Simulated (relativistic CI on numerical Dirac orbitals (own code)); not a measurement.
# Cn³³⁺: q coefficients and field-shift factors

Calculated at this level of theory: Dirac-Coulomb-Breit CI, separate exchange-only KLI orbitals for each configuration, derivatives by finite differences, unscaled Slater integrals, QED left out (own radial code, finite nucleus).

Configuration list (outside the closed core [Xe] 4f14): 5d10 5f, 5d10 6s, 5d10 6p, 5d9 5f2, 5d9 6s2, 5d9 5f 6s, 5d10 6d, 5d9 6s 6p. Levels of other configurations are missing.

With x = (α/α₀)² − 1 an excitation energy changes as ω = ω₀ + qx; K = 2q/ω₀ is the relative enhancement. Terms are leading LS components, so labels can repeat. The field-shift factor is F = δν/δ⟨r²⟩ for the transition from the lowest level.

Lowest level 5d10 5f 2F°_5/2.

```tsv
Level	ω₀ (cm⁻¹)	q (cm⁻¹)	K	F (GHz/fm²)
5d10 5f 2F°_7/2	72867	61610	1.69	43.6
5d10 6s 2S_1/2	207870	-1.713e+06	-16.5	12300
5d10 6p 2P°_1/2	625532	-1.598e+06	-5.11	2940
5d10 6p 2P°_3/2	1366412	-304500	-0.446	403
5d9 5f2 4F_5/2	1582773	-7333	-0.00927	289
5d9 5f2 4F_3/2	1583374	-2542	-0.00321	290
5d9 5f2 4G_7/2	1599908	-5709	-0.00714	291
5d9 5f2 2K_13/2	1615295	-10320	-0.0128	290
5d9 5f2 4H_9/2	1621036	-8316	-0.0103	292
5d9 5f2 4G_5/2	1621148	-5356	-0.00661	296
5d9 5f2 4I_11/2	1631351	-9343	-0.0115	292
5d9 5f2 4D_3/2	1637116	-1998	-0.00244	296
5d9 5f2 4G_7/2	1642244	-5375	-0.00655	296
5d9 5f2 4F_7/2	1649310	51820	0.0628	329
5d9 5f2 4P_1/2	1649705	-1791	-0.00217	298
5d9 5f2 2H_9/2	1657544	-4529	-0.00546	298
5d9 5f2 4F_9/2	1665512	53020	0.0637	331
5d9 5f2 4F_5/2	1670528	54800	0.0656	333
5d9 5f2 4K_15/2	1672868	51140	0.0611	332
5d9 5f2 2G_7/2	1676845	54430	0.0649	334
5d9 5f2 4H_11/2	1679813	52300	0.0623	333
5d9 5f2 4H_13/2	1687145	51820	0.0614	334
5d9 5f2 4D_5/2	1689266	35630	0.0422	329
```

At this charge transitions that keep the count of f electrons are usually good to a few per cent. Terms inside the open d or f shell come out 10 to 20 % too wide with unscaled integrals. Levels that differ in their count of f electrons can be misplaced by several ten thousand cm⁻¹, since the correlation energy of f electrons is missing or only estimated; rates across such gaps can be off by orders of magnitude.
